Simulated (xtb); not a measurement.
xtb input (GFN1-xTB):

```bash
xtb mol.xyz --gfn 1 --sp --chrg 0 --uhf 0
```
mol.xyz:
```
2

K     -0.00000000    -0.00000000    -1.27568738
Cl     0.00000000     0.00000000     1.42576825
```

Output:

```
           -------------------------------------------------
          |                Calculation Setup                |
           -------------------------------------------------

           -------------------------------------------------
          |                 G F N 1 - x T B                 |
           -------------------------------------------------

        Reference                      10.1021/acs.jctc.7b00118
      * Hamiltonian:
        H0-scaling (s, p, d)           1.850000    2.250000    2.000000
        zeta-weighting                 0.000000
      * Dispersion:
        s8                             2.400000
        a1                             0.630000
        a2                             5.000000
        s9                             0.000000
      * Repulsion:
        kExp                           1.500000
        rExp                           1.000000
      * Coulomb:
        alpha                          2.000000
        third order                    atomic
        anisotropic                    false
      * Halogen bond correction:
        rad-scale                      1.300000
        damping                        0.440000

          ...................................................
          :                      SETUP                      :
          :.................................................:
          :  # basis functions                  14          :
          :  # atomic orbitals                  13          :
          :  # shells                            5          :
          :  # electrons                         8          :
          :  # halogen bonds                     0          :
          :  max. iterations                   250          :
          :  Hamiltonian                  GFN1-xTB          :
          :  restarted?                      false          :
          :  GBSA solvation                  false          :
          :  PC potential                    false          :
          :  electronic temp.          300.0000000     K    :
          :  accuracy                    1.0000000          :
          :  -> integral cutoff          0.2500000E+02      :
          :  -> integral neglect         0.1000000E-07      :
          :  -> SCF convergence          0.1000000E-05 Eh   :
          :  -> wf. convergence          0.2000000E-04 e    :
          :  Broyden damping             0.4000000          :
          :  net charge                          0          :
          :  unpaired electrons                  0          :
          ...................................................

 iter      E             dE          RMSdq      gap      omega  full diag
   1     -4.6315227 -0.463152E+01  0.431E+00    4.77       0.0  T
   2     -4.6322773 -0.754590E-03  0.257E+00    5.03       1.0  T
   3     -4.6324498 -0.172548E-03  0.227E-01    5.29       1.0  T
   4     -4.6324639 -0.140499E-04  0.270E-02    5.23       2.6  T
   5     -4.6324641 -0.247302E-06  0.342E-04    5.22     207.0  T
   6     -4.6324641 -0.103118E-11  0.425E-05    5.22    1662.6  T
   7     -4.6324641 -0.389022E-12  0.667E-08    5.22  100000.0  T

   *** convergence criteria satisfied after 7 iterations ***

         #    Occupation            Energy/Eh            Energy/eV
      -------------------------------------------------------------
         1        2.0000           -0.8295526             -22.5733
         2        2.0000           -0.4327005             -11.7744
         3        2.0000           -0.4327005             -11.7744
         4        2.0000           -0.4310653             -11.7299 (HOMO)
         5                         -0.2392000              -6.5090 (LUMO)
         6                         -0.1570854              -4.2745
         7                         -0.1570854              -4.2745
         8                         -0.0086103              -0.2343
         9                          0.0434506               1.1824
       ...                                ...                  ...
        13                          0.0447590               1.2180
      -------------------------------------------------------------
                  HL-Gap            0.1918653 Eh            5.2209 eV
             Fermi-level           -0.3351327 Eh           -9.1194 eV

 SCC (total)                   0 d,  0 h,  0 min,  0.002 sec
 SCC setup                      ...        0 min,  0.000 sec (  4.369%)
 Dispersion                     ...        0 min,  0.000 sec (  2.156%)
 classical contributions        ...        0 min,  0.000 sec (  1.286%)
 integral evaluation            ...        0 min,  0.000 sec ( 21.741%)
 iterations                     ...        0 min,  0.001 sec ( 46.146%)
 molecular gradient             ...        0 min,  0.000 sec ( 17.628%)
 printout                       ...        0 min,  0.000 sec (  6.146%)

         :::::::::::::::::::::::::::::::::::::::::::::::::::::
         ::                     SUMMARY                     ::
         :::::::::::::::::::::::::::::::::::::::::::::::::::::
         :: total energy              -4.630663263609 Eh    ::
         :: gradient norm              0.013907088204 Eh/a0 ::
         :: HOMO-LUMO gap              5.220921745576 eV    ::
         ::.................................................::
         :: SCC energy                -4.632464113692 Eh    ::
         :: -> electrostatic           0.029629424166 Eh    ::
         :: repulsion energy           0.002063319947 Eh    ::
         :: dispersion energy         -0.000262469864 Eh    ::
         :: halogen bond corr.         0.000000000000 Eh    ::
         :: add. restraining           0.000000000000 Eh    ::
         :: total charge              -0.000000000000 e     ::
         :::::::::::::::::::::::::::::::::::::::::::::::::::::

           -------------------------------------------------
          |                Property Printout                |
           -------------------------------------------------

    * Orbital Energies and Occupations

         #    Occupation            Energy/Eh            Energy/eV
      -------------------------------------------------------------
         1        2.0000           -0.8295526             -22.5733
         2        2.0000           -0.4327005             -11.7744
         3        2.0000           -0.4327005             -11.7744
         4        2.0000           -0.4310653             -11.7299 (HOMO)
         5                         -0.2392000              -6.5090 (LUMO)
         6                         -0.1570854              -4.2745
         7                         -0.1570854              -4.2745
         8                         -0.0086103              -0.2343
         9                          0.0434506               1.1824
        10                          0.0434506               1.1824
        11                          0.0439024               1.1946
        12                          0.0447590               1.2180
        13                          0.0447590               1.2180
      -------------------------------------------------------------
                  HL-Gap            0.1918653 Eh            5.2209 eV
             Fermi-level           -0.3351327 Eh           -9.1194 eV

  Mulliken/CM5 charges         n(s)   n(p)   n(d)
     1K     0.71218  0.83232   0.051  0.237  0.000
     2Cl   -0.71218 -0.83232   1.883  5.829 -0.000

Wiberg/Mayer (AO) data.
largest (>0.10) Wiberg bond orders for each atom

 ---------------------------------------------------------------------------
     #   Z sym  total        # sym  WBO       # sym  WBO       # sym  WBO
 ---------------------------------------------------------------------------
     1  19 K    0.545 --     2 Cl   0.545
     2  17 Cl   0.545 --     1 K    0.545
Note: The following floating-point exceptions are signalling: IEEE_DENORMAL
normal termination of xtb
 ---------------------------------------------------------------------------

Topologies differ in total number of bonds
Writing topology from bond orders to xtbtopo.mol

 dipole moment from electron density (au)
     X       Y       Z
   0.0000  -0.0000  -4.4509  total (Debye):   11.313

           -------------------------------------------------
          | TOTAL ENERGY               -4.630663263609 Eh   |
          | GRADIENT NORM               0.013907088204 Eh/α |
          | HOMO-LUMO GAP               5.220921745576 eV   |
           -------------------------------------------------

------------------------------------------------------------------------
------------------------------------------------------------------------
 total:
 SCF:
```
